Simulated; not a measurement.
Born–Oppenheimer molecular dynamics of C2H7AlN (11 atoms, charge 1, multiplicity 1). It starts from a relaxed structure.

Computed with an electronic-structure code, RKS BLYP/STO-3G.

| Quantity | Value |
| --- | --- |
| ensemble | NVE (velocity Verlet) |
| time step | 0.5 fs |
| steps asked | 600 |
| starting velocities drawn for | 1000 K |
| seed | 364995 |

Frames 5 fs apart, positions in Å, forces in eV/Å.

Velocities at 115 fs (Å/ps):

```
C -6.35 -1.12 4.67
N 1.75 3.81 -6.05
C 0.51 -1.82 1.41
Al -0.22 -1.56 0.47
H 15.26 -3.51 -10.29
H 5.17 7.20 30.94
H 28.43 19.04 -13.49
H 37.12 -12.93 10.02
H 1.20 11.56 -0.92
H -22.91 -24.09 -21.97
H -12.92 26.72 4.82
```

```xyz
11
Properties=species:S:1:pos:R:3:forces:R:3 time_fs=115 energy_less_start_eV=0.716 T=389
C -0.168 1.798 0.578 0.90 -0.86 1.38
N -0.573 0.461 0.671 1.48 3.32 -1.77
C -0.545 -0.485 -0.498 -0.56 -0.37 0.09
Al 1.116 -1.623 -0.550 -0.98 -0.21 -0.91
H 0.103 2.154 -0.462 -0.30 -0.37 0.35
H 0.236 2.522 1.440 -1.53 -1.79 -1.12
H -0.912 -0.058 1.511 0.00 0.41 1.64
H -1.496 -1.032 -0.337 -0.03 -0.71 -0.27
H -0.677 0.079 -1.443 0.26 0.31 -0.15
H 1.113 -2.730 -1.539 -0.28 -0.36 -0.30
H 2.240 -1.175 0.233 1.03 0.64 1.07
11
Properties=species:S:1:pos:R:3:forces:R:3 time_fs=120 energy_less_start_eV=0.372 T=684
C -0.187 1.790 0.606 0.51 -1.32 -2.48
N -0.554 0.502 0.631 -0.41 -1.06 2.52
C -0.540 -0.491 -0.495 -0.37 -0.36 0.01
Al 1.113 -1.633 -0.553 0.85 -0.20 -0.51
H 0.125 2.103 -0.413 -0.13 0.65 -0.04
H 0.090 2.366 1.462 -0.09 0.97 1.78
H -0.784 0.062 1.628 0.29 0.77 -1.37
H -1.404 -1.198 -0.310 0.16 0.66 -0.35
H -0.652 0.120 -1.427 -0.17 -0.44 0.01
H 0.980 -2.806 -1.600 0.12 0.96 1.00
H 2.240 -1.004 0.333 -0.77 -0.63 -0.57
11
Properties=species:S:1:pos:R:3:forces:R:3 time_fs=125 energy_less_start_eV=0.615 T=476
C -0.189 1.772 0.607 1.30 4.20 1.02
N -0.538 0.530 0.617 -0.65 -3.26 -0.62
C -0.538 -0.502 -0.491 0.79 0.00 0.14
Al 1.115 -1.643 -0.559 0.22 1.76 0.95
H 0.121 2.196 -0.380 -0.15 0.62 0.34
H -0.154 2.282 1.673 0.12 -0.35 -2.32
H -0.643 0.265 1.609 -0.82 -1.67 1.40
H -1.333 -1.259 -0.347 -0.71 0.47 0.23
H -0.661 0.085 -1.424 -0.23 -0.17 -0.17
H 0.866 -2.728 -1.492 0.07 -1.07 -0.71
H 2.126 -0.951 0.345 0.07 -0.55 -0.24
11
Properties=species:S:1:pos:R:3:forces:R:3 time_fs=130 energy_less_start_eV=0.451 T=615
C -0.174 1.812 0.612 -0.43 -0.68 -1.35
N -0.532 0.509 0.609 0.27 -0.02 1.56
C -0.523 -0.514 -0.486 -0.62 -0.52 -0.37
Al 1.117 -1.643 -0.562 -1.36 -0.57 -0.98
H 0.088 2.416 -0.299 -0.16 -0.41 0.24
H -0.344 2.233 1.586 0.36 1.36 1.30
H -0.645 0.193 1.674 -0.31 -0.21 -1.88
H -1.399 -1.210 -0.339 0.28 0.44 0.34
H -0.714 0.011 -1.452 0.18 0.19 0.14
H 0.783 -2.814 -1.476 0.47 0.18 0.23
H 2.055 -1.000 0.333 1.32 0.24 0.76
11
Properties=species:S:1:pos:R:3:forces:R:3 time_fs=135 energy_less_start_eV=0.678 T=421
C -0.167 1.849 0.611 -2.27 -1.25 2.90
N -0.521 0.488 0.613 1.37 3.50 -2.13
C -0.516 -0.531 -0.487 -0.91 0.23 -0.38
Al 1.111 -1.645 -0.569 0.83 -0.40 0.66
H 0.030 2.580 -0.214 0.17 -1.05 -0.67
H -0.447 2.392 1.608 0.92 -0.97 -1.20
H -0.739 0.026 1.519 -0.33 0.15 1.54
H -1.450 -1.107 -0.257 0.36 -0.37 -0.03
H -0.731 -0.025 -1.456 0.30 0.24 0.03
H 0.801 -2.890 -1.435 0.47 0.65 0.41
H 2.205 -1.042 0.419 -0.90 -0.73 -1.12
11
Properties=species:S:1:pos:R:3:forces:R:3 time_fs=140 energy_less_start_eV=0.484 T=587
C -0.198 1.856 0.646 -0.77 -1.27 -1.46
N -0.493 0.514 0.600 -0.41 0.56 1.20
C -0.524 -0.543 -0.496 -0.12 0.95 0.05
Al 1.110 -1.649 -0.571 -0.02 0.19 0.56
H 0.011 2.513 -0.265 0.12 -1.21 0.32
H -0.387 2.435 1.549 0.03 0.10 1.29
H -0.864 -0.025 1.501 0.84 1.76 -0.64
H -1.448 -1.085 -0.175 0.16 -0.38 -0.59
H -0.690 -0.010 -1.457 -0.12 -0.05 -0.14
H 0.915 -2.868 -1.334 -0.14 -1.00 -0.84
H 2.218 -1.214 0.308 0.42 0.34 0.25
11
Properties=species:S:1:pos:R:3:forces:R:3 time_fs=145 energy_less_start_eV=0.495 T=578
C -0.247 1.843 0.668 0.90 2.03 -0.43
N -0.468 0.554 0.596 -1.29 -2.00 0.03
C -0.532 -0.536 -0.505 0.46 0.82 0.29
Al 1.109 -1.655 -0.570 0.08 -1.63 -0.58
H 0.041 2.235 -0.325 0.28 1.13 -0.02
H -0.280 2.445 1.659 -0.04 -0.82 -1.31
H -0.862 0.209 1.487 -0.30 -1.14 1.59
H -1.425 -1.153 -0.211 0.17 0.32 -0.32
H -0.670 -0.004 -1.479 -0.25 -0.13 0.17
H 1.011 -2.978 -1.366 -0.25 0.86 0.23
H 2.311 -1.323 0.234 0.24 0.56 0.35
11
Properties=species:S:1:pos:R:3:forces:R:3 time_fs=150 energy_less_start_eV=0.705 T=398
C -0.277 1.857 0.666 2.07 0.88 -3.54
N -0.470 0.558 0.607 -2.60 -2.61 2.95
C -0.529 -0.512 -0.508 0.79 0.10 0.43
Al 1.110 -1.673 -0.573 1.81 -0.14 0.68
H 0.109 2.189 -0.353 -0.40 1.15 1.03
H -0.202 2.366 1.637 -0.18 0.62 0.40
H -0.836 0.285 1.622 0.57 -0.96 -1.55
H -1.395 -1.185 -0.310 -0.18 0.30 0.38
H -0.702 -0.011 -1.480 0.05 0.39 -0.06
H 1.046 -2.949 -1.379 -0.41 0.22 -0.09
H 2.434 -1.309 0.230 -1.51 0.05 -0.63
11
Properties=species:S:1:pos:R:3:forces:R:3 time_fs=155 energy_less_start_eV=0.332 T=718
C -0.274 1.885 0.615 0.65 -1.67 2.10
N -0.508 0.526 0.650 0.30 1.88 -2.43
C -0.512 -0.485 -0.504 -0.25 -0.37 0.15
Al 1.123 -1.692 -0.571 -1.19 0.35 -0.65
H 0.132 2.421 -0.264 -0.35 -0.10 -0.63
H -0.165 2.376 1.643 -0.40 -0.20 -0.92
H -0.737 0.125 1.584 -0.33 -0.35 1.23
H -1.405 -1.153 -0.330 0.30 0.33 0.20
H -0.721 0.052 -1.469 0.38 0.08 0.41
H 0.985 -2.881 -1.423 -0.33 -0.62 -0.48
H 2.298 -1.260 0.133 1.22 0.67 1.00
11
Properties=species:S:1:pos:R:3:forces:R:3 time_fs=160 energy_less_start_eV=0.649 T=446
C -0.256 1.883 0.588 0.13 -1.22 1.02
N -0.547 0.516 0.671 1.25 1.44 -0.88
C -0.494 -0.462 -0.495 0.01 -0.24 0.68
Al 1.130 -1.708 -0.574 -0.05 0.28 -0.62
H 0.064 2.600 -0.278 -0.81 -2.03 0.41
H -0.205 2.400 1.566 -0.16 0.08 0.46
H -0.668 -0.041 1.629 0.03 1.80 -0.91
H -1.396 -1.077 -0.302 -0.25 -0.34 -0.26
H -0.665 0.146 -1.402 0.12 -0.02 -0.39
H 0.858 -2.904 -1.537 0.24 0.73 0.75
H 2.320 -1.098 0.193 -0.50 -0.48 -0.25
11
Properties=species:S:1:pos:R:3:forces:R:3 time_fs=165 energy_less_start_eV=0.363 T=690
C -0.237 1.850 0.592 -1.11 -0.22 2.47
N -0.564 0.533 0.668 1.57 1.15 -1.79
C -0.478 -0.444 -0.476 -0.76 -0.46 -0.09
Al 1.135 -1.721 -0.581 0.19 1.97 0.75
H -0.157 2.437 -0.326 0.20 -0.12 -1.09
H -0.286 2.439 1.558 0.28 -0.38 -0.47
H -0.611 0.098 1.614 -0.35 -0.16 1.27
H -1.421 -1.060 -0.330 0.50 0.25 -0.45
H -0.573 0.216 -1.385 -0.02 -0.63 0.13
H 0.773 -2.812 -1.520 0.14 -0.50 -0.17
H 2.283 -1.025 0.228 -0.64 -0.89 -0.57
11
Properties=species:S:1:pos:R:3:forces:R:3 time_fs=170 energy_less_start_eV=0.735 T=373
C -0.240 1.818 0.623 -0.80 3.68 -3.72
N -0.557 0.561 0.650 0.23 -3.15 3.27
C -0.471 -0.434 -0.457 0.45 -0.81 -0.38
Al 1.139 -1.720 -0.584 -2.46 0.40 -0.81
H -0.317 2.204 -0.486 0.88 0.29 2.09
H -0.307 2.439 1.539 0.34 0.25 0.06
H -0.626 0.259 1.708 -0.27 -0.78 -1.38
H -1.398 -1.029 -0.446 -0.46 -0.24 0.23
H -0.485 0.178 -1.376 -0.02 0.20 -0.39
H 0.724 -2.806 -1.520 0.23 -0.33 -0.09
H 2.167 -1.113 0.183 1.88 0.50 1.12
```

Of the whole run (300 fs, mean temperature of the second half 501 K): The conserved energy stayed within 0.78 meV per atom of its start (net change 0.32 meV per atom), so the integration is sound. Over the second half the temperature averaged 0.50 of the 1000 K drawn at the start: a run that starts near a minimum puts about half its kinetic energy into the potential. A run of 0.3 ps of so small a system gives no equilibrium averages. Limits of this set-up: minimal basis.

Time of the run: 13 min on 1 thread of Arm Neoverse V1, on a shared host, peak memory 0.078 GiB.
